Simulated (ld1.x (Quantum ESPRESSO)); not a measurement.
Results of a calculation; reference values are marked as such.
**Hardness and transferability of assorted potentials**

Generated with ld1.x 7.5 (TM, RRKJ, ultrasoft, PAW), atompaw 4.2 or ONCVPSP 4.0.1. The cutoff is in Ry: for ld1.x and atompaw files where the sum of valence levels is converged to 10 mRy in a Bessel basis, for ONCV files where the hardest occupied wave has 1 mHa per electron of residual kinetic energy. The error is the largest all-electron minus pseudo excitation energy over each file’s own test configurations (ionisations up to +4, promotions, holes and added fractions of an electron), all of which were solved. The labels leave out finer settings (local radius, basis sizes, second energies), which also bear on the numbers. Spin-polarised tests are not counted. The rows are a selection from randomly drawn settings: files with unsolved tests, undetermined cutoffs or missed reference levels are left out.

A true bound ghost makes a file unfit for plane-wave use even where its test errors are small: the radial tests pick states by their node count and pass the ghost by.

```tsv
element	potential	cutoff (Ry)	largest error (meV)	bound ghosts
P	ultrasoft, PBE, scalar-relativistic, rc 1.35/1.70 (sp), local smoothed, core correction yes, reference 3s2 3p2	18	+120	none
Nb	TM, BP86, scalar-relativistic, rc 1.15/2.20/1.70 (spd), local d, core correction yes, reference 4s2 4p6 4d2 5s0 5p0	90	-93	none
Rh	TM, PBE, scalar-relativistic, rc 1.85/3.75/1.75 (spd), local d, core correction no, reference 4d8 5s1 5p0	55	-376	s, p
Cd	TM, PBEsol, scalar-relativistic, rc 2.15/3.60/1.25 (spd), local s, core correction no, reference 4d10 5s2 5p0	90	-704	none
Xe	TM, PBEsol, scalar-relativistic, rc 1.45/2.00/0.95 (spd), local d, core correction yes, reference 4d10 5s2 5p5.75	140	+41	s, p
Rn	TM, revPBE, scalar-relativistic, rc 1.25/2.10/0.95 (spd), local p, core correction yes, reference 5d10 6s2 6p3	200	-532	none
U	PAW, PBE, scalar-relativistic, rc 2.15/3.30/3.35/1.75 (spdf), local smoothed, core correction yes, reference 5f3 6s2 6p6 6d0 7s0 7p0	45	-68	none
```

**Question.** Fill in the row for Nb: TM, PBE, fully relativistic, rc 2.55/1.25/2.05/2.50 (spdf), local s, core correction no, reference 4p6 4d3 5s0 5p0.

**Answer.** cutoff 80 Ry, largest error -132 meV, bound ghosts: none.

**Question.** Fill in the row for I: TM semilocal, Wu–Cohen, scalar-relativistic, rc 1.35/1.85 (sp), local s, core correction no, reference 5s2 5p5.

**Answer.** cutoff 70 Ry, largest error +98 meV, bound ghosts: none.

**Question.** Fill in the row for Ni: TM, PW91, scalar-relativistic, rc 2.15/3.15/1.00 (spd), local s, core correction yes, reference 3d8 4s2 4p0.

**Answer.** cutoff 230 Ry, largest error -474 meV, bound ghosts: none.

Run times: 10 timed runs behind this took 0.81 to 3.8 s of wall time each (median 1.7 s), on one thread (processor not recorded).
